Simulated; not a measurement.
Input (CCSD(T)/6-31G*):

Input:
```yaml
crystal:
  periodic: [false, false, false]
  atoms:
    - {symbol: B, position_ang: [0.75463725, 0.20854978, 0.04226581]}
    - {symbol: N, position_ang: [-0.50761348, -0.14028287, -0.02843047]}
    - {symbol: H, position_ang: [1.87925560, 0.51934666, 0.10525356]}
    - {symbol: H, position_ang: [-1.28046013, 0.52232676, 0.05508646]}
    - {symbol: H, position_ang: [-0.81868737, -1.10244223, -0.17265575]}
basis:
  gaussian:
    orbitals: 6-31G*
total_charge: 1
magnetization: {spin_polarized: false}
correlation: {method: ccsd_t, electrons: outside_noble_gas}
```

Output:

```
Functional definition: HF
integrals: 0.01 GiB planned
374 factors; integrals over basis functions are off by at most 1.2e-3 eV
mean field: 0.06 GiB planned
mean field evaluation 1: about -2188.4450 eV, gradient 5.1e1 eV
mean field evaluation 2: about -2188.4449 eV, gradient 5.1e1 eV
mean field evaluation 4: about -2193.5583 eV, gradient 2.4e0 eV
mean field evaluation 8: about -2193.5838 eV, gradient 4.2e-4 eV
mean field evaluation 16: about -2193.5821 eV, gradient 1.8e-1 eV
mean field -2193.58384457 eV, -80.6127194235 hartree, gradient 2.4e-6 eV, S^2 0.000000; 0 other end points of the search recorded, 0 dependent functions left out
2 core orbitals not correlated
reference -2193.58384457 eV, -80.6127194235 hartree; 5, 5 occupied and 29, 29 virtual orbitals, 374 factors
second order -5.96738123 eV of doubles, -0.00000000 eV of singles
coupled cluster: 0.06 GiB planned
cycle   1  -6.28944067 eV  change   -3.2e-1 eV  update   6.0e-2
cycle   2  -6.47987828 eV  change   -1.9e-1 eV  update   2.0e-2
cycle   3  -6.52386118 eV  change   -4.4e-2 eV  update   1.0e-2
cycle   4  -6.52033057 eV  change    3.5e-3 eV  update   2.9e-3
cycle   5  -6.52039648 eV  change   -6.6e-5 eV  update   9.2e-4
cycle   6  -6.52033391 eV  change    6.3e-5 eV  update   2.5e-4
cycle   7  -6.52029822 eV  change    3.6e-5 eV  update   5.6e-5
cycle   8  -6.52030856 eV  change   -1.0e-5 eV  update   1.9e-5
cycle   9  -6.52030812 eV  change    4.4e-7 eV  update   4.2e-6
perturbative correction -0.16404961 eV, -0.0060287120 hartree
Total energy: -2200.26820230 eV, -80.8583650393 hartree
```

It need not be the lowest isomer of its formula.
